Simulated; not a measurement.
Reactions of `C[O][Mo](=[S])(=[S])[Cl]`.

Calculated with an electronic-structure code (gas phase, PBE0-D4/def2-TZVP geometries, no zero-point term in ΔE). CCSD(T)/CBS adds triple-zeta CCSD(T) − MP2 to the extrapolated MP2 energy (def2 sets, frozen cores). This one scheme is used for every species. Triplets are unrestricted, without spin–orbit coupling. Elements past krypton have def2 core potentials. For Mo outer-core shells are correlated without core-valence functions, which leaves a few kJ/mol of doubt a bond. One conformer a species, not always the lowest.

(1) Order these by ΔE at CCSD(T)/CBS, lowest first. (Estimate.)
A. `C[O][Mo](=[S])(=[S])[Cl]` + CH₄ → `[CH3][Mo](=[S])(=[S])[Cl]` + CH₃OH
B. `C[O][Mo](=[S])(=[S])[Cl]` → `[CH2]` (triplet) + `[OH][Mo](=[S])(=[S])[Cl]`
C. `C[O][Mo](=[S])(=[S])[Cl]` + `NCCN` → `[NH2][Mo](=[S])(=[S])[Cl]` + `COCCN`

Largest T1 diagnostic: 0.025, for `[CH3][Mo](=[S])(=[S])[Cl]`, so its coupled-cluster energy is less sure.

## Answers

(1) C (+24.1 kJ/mol), A (+114.8 kJ/mol), B (+398.7 kJ/mol).

Wall times of runs on species here (3 to 14 atoms): PBE0-D4/def2-TZVP relaxation (9 runs), 0.85 to 91 s each; PBE0-D4/def2-TZVP vibrational analysis (9 runs), 1.7 s to 5.1 min each. They ran on 2 to 4 threads of various AMD EPYC and Arm Neoverse processors (where recorded). Some hosts were shared, and the program was a development build.
